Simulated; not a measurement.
Results of a calculation; reference values are marked as such.
Q: The mean radii <r> (bohr) of the occupied orbitals of an atom or ion are listed with their occupations. Code: a radial shooting solver on a logarithmic mesh with Libxc functionals. Model: non-relativistic Kohn-Sham, PBE, spin-polarised, spherical densities, point nucleus.

| orbital | occ. | <r> |
|---|---|---|
| 1s up | 1 | 0.01527 |
| 1s down | 1 | 0.01527 |
| 2s up | 1 | 0.06371 |
| 2s down | 1 | 0.06371 |
| 2p up | 3 | 0.05368 |
| 2p down | 3 | 0.05368 |
| 3s up | 1 | 0.1576 |
| 3s down | 1 | 0.1576 |
| 3p up | 3 | 0.1491 |
| 3p down | 3 | 0.1491 |
| 3d up | 5 | 0.1288 |
| 3d down | 5 | 0.1288 |
| 4s up | 1 | 0.3301 |
| 4s down | 1 | 0.3300 |
| 4p up | 3 | 0.3280 |
| 4p down | 3 | 0.3279 |
| 4d up | 5 | 0.3207 |
| 4d down | 5 | 0.3206 |
| 4f up | 7 | 0.3007 |
| 4f down | 7 | 0.3004 |
| 5s up | 1 | 0.6291 |
| 5s down | 1 | 0.6287 |
| 5p up | 3 | 0.6416 |
| 5p down | 3 | 0.6414 |
| 5d up | 4 | 0.6674 |

Name the element and its charge. Open shells, if any, are filled with parallel spins first.

A: Z = 99, einsteinium, charge +27: Es27+ in [Xe] 4f14 5d4. The 1s radius gives Z: for a bare nucleus <r> = 1.5/Z, 0.01515 bohr for Z = 99, and screening makes it slightly larger (0.01527 here). The occupations add up to 72, and the charge is Z minus that.

The calculation behind this took 0.29 s of wall time on one thread (processor not recorded).
